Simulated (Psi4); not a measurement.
Input for Psi4:
```
memory 2 GB

molecule mol {
0 1
Br    1.681025    0.105229    0.395593
C     0.391781   -1.246316    0.609158
C    -0.870945   -1.125233    0.230594
Br   -1.575411    0.417487   -0.580684
H     0.765538   -2.145682    1.072481
H    -1.587015   -1.920096    0.367187
}

set {
  basis def2-sv(p)
  reference rks
}

energy('r2scan')
print_variables()
```

Q: Predict the nuclear repulsion energy from R2SCAN/def2-SV(P) run with Psi4.

A: 434.2465 Eh

Q: What is the computed number of basis functions (R2SCAN/def2-SV(P))?

A: 96
